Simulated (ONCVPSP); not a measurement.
# Scattering properties, ONCV potential for curium

```json
{
  "Element": "curium (Cm)",
  "Generator": "ONCVPSP 4.0.1",
  "Type": "optimised norm-conserving Vanderbilt (ONCV)",
  "Functional": "LDA (Perdew-Wang 92)",
  "Relativity": "scalar-relativistic",
  "Frozen core": "[Xe] 4f14 5d10",
  "Valence charge": "18",
  "Reference configuration": "5f7 6s2 6p6 6d1 7s2",
  "Partial waves": "6s+7s: rc 1.85 bohr, ncon 4, nbas 8, qcut 4.9 1/bohr, 3 projectors, debl 2.9 Ha; 6p: rc 2.65 bohr, ncon 4, nbas 8, qcut 6.2 1/bohr, 3 projectors, debl 2.6 Ha; 6d: rc 2.45 bohr, ncon 4, nbas 7, qcut 3.5 1/bohr, 2 projectors, debl 0.9 Ha; 5f: rc 1.25 bohr, ncon 5, nbas 10, qcut 16.4 1/bohr, 3 projectors, debl 3.4 Ha",
  "Local potential": "polynomial inside 0.80 bohr (lpopt 3, dvloc0 0 Ha)",
  "Core correction": "Teter function, fcfact 5.75, rcfact 1.7"
}
```

The phase is arctan(r·R′/R) of the radial function R(r), unwrapped; energies in Ha, scanned from -4 to 5 Ha. A pole is an energy at which the radial function vanishes at the test radius. The pseudo phase is shifted by a multiple of π to meet the all-electron one at the reference energy, and phase errors are pseudo minus all-electron; the curves can meet again beyond the range given. Levels narrower than the energy grid can be missing from the lists of poles. Where the grid stepped over a known ghost or core level, its pole and its step of π were put in at the level’s energy.

**Question.** For each channel, where are the poles, and over which energies does the pseudopotential scatter like the atom?

**Answer.**

```csv
channel,radius (bohr),reference energy (Ha),"poles, all-electron","poles, pseudo",unbroken range about the reference energy with phases within 0.05 rad,phase error 1 Ha above the reference energy (rad)
s,1.88,-0.17,-1.35,-1.35,the whole range,+0.000
p,2.69,-0.96,"-0.78, 2.87","-0.78, 2.87",the whole range,-0.000
d,2.49,-0.08,0.91,"-2.18, 0.91",-2.2 to 2.6,-0.000
f,1.27,-0.25,2.02,2.02,the whole range,+0.000
```

Note: ghosts flagged at negative energy: s at -331.5 eV, p at -120.3 eV, d at -59.4 eV; GHOST(+) flagged for s at 372.7 eV. A true bound ghost makes a file unfit for plane-wave use.

Phases in the d channel:

```csv
E (Ha),all-electron,pseudo
-3.98,1.399,4.539
-3.74,1.391,4.532
-3.50,1.383,4.524
-3.26,1.374,4.515
-3.02,1.364,4.505
-2.78,1.351,4.492
-2.54,1.337,4.478
-2.30,1.320,4.459
-2.06,1.298,1.300
-1.82,1.271,1.271
-1.58,1.234,1.234
-1.34,1.182,1.182
-1.10,1.103,1.103
-0.86,0.967,0.967
-0.62,0.690,0.690
-0.38,0.057,0.057
-0.14,-0.759,-0.759
0.10,-1.175,-1.175
0.34,-1.366,-1.366
0.58,-1.475,-1.475
0.82,-1.548,-1.548
1.06,-1.607,-1.607
1.30,-1.661,-1.661
1.54,-1.717,-1.717
1.78,-1.785,-1.786
2.02,-1.882,-1.884
2.26,-2.049,-2.055
2.50,-2.412,-2.435
2.74,-3.234,-3.293
2.98,-3.968,-4.008
3.22,-4.275,-4.298
3.46,-4.418,-4.435
3.70,-4.499,-4.513
3.94,-4.552,-4.566
4.18,-4.591,-4.604
4.42,-4.620,-4.633
4.66,-4.644,-4.658
4.90,-4.664,-4.680
```

Cost: the ONCVPSP run behind this took 20 s of wall time on one thread (processor not recorded).
